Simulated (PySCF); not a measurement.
Compound: CH12SSi4.
Numbering: `[CH3:1][S:2][Si@@H:3]([SiH3:4])[SiH2:5][SiH3:6]` (hydrogens: H7, H8, H9 on C1; H10 on Si3; H11, H12, H13 on Si4; H14, H15 on Si5; H16, H17, H18 on Si6)

Cartesian coordinates in Å at the GFN2-xTB level; atoms count from 1:
```xyz
18
CH12SSi4 angstrom
C     -2.6833    0.5835    0.6139
S     -1.5445   -0.2703    1.7427
Si    -0.0327   -0.8883    0.3034
Si    -1.0229   -2.2654   -1.2923
Si     1.1470    1.0261   -0.3409
Si     3.1728    1.4026    0.7220
H     -3.4842    0.9948    1.2199
H     -3.0883   -0.1257   -0.1033
H     -2.1597    1.3848    0.0990
H      0.7944   -1.6786    1.2247
H     -2.0989   -3.1358   -0.8113
H      0.0089   -3.1157   -1.8866
H     -1.5982   -1.4578   -2.3747
H      1.3320    0.9118   -1.8003
H      0.2782    2.2124   -0.2199
H      3.3224    0.5424    1.8974
H      3.3575    2.7844    1.1705
H      4.2909    1.1011   -0.1757
```

The closed-shell SCF was solved with PySCF and density fitting under several settings on one GFN2-xTB geometry (grid level 2 and gas phase unless stated).

```tsv
settings	basis functions	SCF cycles	E (Eh)	HOMO (eV)	LUMO (eV)	dipole (D)
PBE0/pcSseg-1	197	12	-1600.7439	-6.64	-1.04	1.43
CAM-B3LYP/def2-SVPD	239	12	-1600.9718	-7.84	0.02	1.37
wB97X-D/pcSseg-1, IEF-PCM acetonitrile, energy threshold 1e-08 Eh, damping 0.3 at the start, DIIS from the seventh cycle	197	10	-1601.4070	-8.46	0.84	2.27
PBE0/MINI	62	10	-1591.9710	-8.02	-2.54	1.08
B3LYP/def2-SVP, grid level 1, start guess huckel	164	12	-1601.0678	-6.23	-0.93	1.17
```

Estimate the rows for these settings: (1) PBE0/def2-SVPD, IEF-PCM acetone; (2) PBE0/pcSseg-1, grid level 1.

```
                       settings  basis functions  SCF cycles      E (Eh)  HOMO (eV)  LUMO (eV)  dipole (D)
PBE0/def2-SVPD, IEF-PCM acetone              239          12  -1600.3091      -6.64      -0.89        2.11
    PBE0/pcSseg-1, grid level 1              197           9  -1600.7439      -6.64      -1.04        1.43
```

Over all rows, what range does the HOMO–LUMO gap span?

From 5.30 eV (B3LYP/def2-SVP, grid level 1, start guess huckel) to 9.30 eV (wB97X-D/pcSseg-1, IEF-PCM acetonitrile, energy threshold 1e-08 Eh, damping 0.3 at the start, DIIS from the seventh cycle). The functional of the narrowest has 20 % exact exchange, that of the widest range-separated exact exchange.

And the dipole moment?

From 1.08 D (PBE0/MINI) to 2.27 D (wB97X-D/pcSseg-1, IEF-PCM acetonitrile, energy threshold 1e-08 Eh, damping 0.3 at the start, DIIS from the seventh cycle); the largest is 2.10 times the smallest, and the median is 1.43 D.

Compare two rows with the functional PBE0: PBE0/pcSseg-1 and PBE0/MINI. Which energy is lower, and by how much?

PBE0/pcSseg-1 (197 functions) lies 8.7729 Eh or 5505 kcal/mol below PBE0/MINI (62 functions).

wB97X-D ran without the empirical dispersion term, which would shift the total energy alone. Cycle counts include a coarse-grid stage where the run had one. The species at its GFN2-xTB geometry (one conformer only). GFN2-xTB frequencies show an imaginary mode (33i cm⁻¹), so this geometry is no minimum at that level.

Wall time of the runs with 18 atoms in the input: PBE0/MINI NMR shielding, 6.8 s; B3LYP/def2-SVP NMR shielding, 18 s; PBE0/pcSseg-1 NMR shielding (2 runs), 24 to 31 s each; PBE0/def2-SVPD NMR shielding, 38 s; wB97X-D/pcSseg-1 NMR shielding, 42 s; TDDFT CAM-B3LYP/def2-SVPD, 72 s. They ran on one thread of Arm Neoverse V1 or Arm Neoverse V2. Each time covers all that its run computed. The hosts were shared with other jobs.
